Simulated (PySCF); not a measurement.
Cl₄F₂In₂, neutral, multiplicity 1. Atoms are numbered in the order given.

```xyz
8

In     0.0000     0.0000     1.6729
In     0.0000     0.0000    -1.6729
F     -1.2940     0.0000     0.0000
Cl     0.0000     2.0984     2.6384
Cl     0.0000    -2.0984     2.6384
F      1.2940     0.0000     0.0000
Cl     0.0000     2.0984    -2.6384
Cl     0.0000    -2.0984    -2.6384
```

Coordinates come from a PBE0-D3(BJ)/def2-SVP optimisation. The isomer is the one that the SMILES or the coordinates give; other isomers of the formula were not compared. The def2 effective core potentials stand for the cores of In; spin–orbit coupling is left out.

Method: M06-2X/def2-SVP in PySCF.

The molecule is in vacuum.

Computed frontier levels, gap, dipole moment and polarisability:
* **highest occupied level**: -10.80 eV
* **lowest empty level**: -2.19 eV
* **orbital gap**: 8.61 eV
* **dipole moment**: 0.00 D
* **quadrupole, principal values (traceless, Buckingham form, about the centre of nuclear charge)**: -9.55, 0.23, 9.32 D·Å
* **mean static polarisability**: 85.6 bohr³ (12.69 Å³)
* **polarisability, principal values**: 54.8, 88.4, 113.7 bohr³
